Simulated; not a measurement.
Final energies of [CuF]+ in kcal/mol relative to the state "doublet", each level at its own relaxed geometry (unnamed code in def2-TZVP; the program runs unrestricted). A star marks a level that ends at another structure (bonds, symmetry or shape) than PBE0. A few starts can't show that the lowest structure is among them.

The multiplicity alone is fixed; the levels may sit in different spatial states of the open shells.

The structure taken as zero, at PBE0/def2-TZVP:

```xyz
2

Cu    -0.4483    -0.3885    -0.6024
F      0.4483     0.3885     0.6024
```
Charge +1, spin multiplicity 2.

```
state             ends at PBE0 as     PBE  r2SCAN  B3LYP (VWN5)  PBE0
-------  ------------------------  ------  ------  ------------  ----
doublet  bonds of the start (C∞v)     0.0     0.0           0.0   0.0
quartet  bonds of the start (C∞v)  101.7*    98.0          93.0  91.7
```

* quartet, PBE: same bonds (C∞v); against PBE0: Cu–F 1.86 against 2.32 Å, perhaps another electronic state.
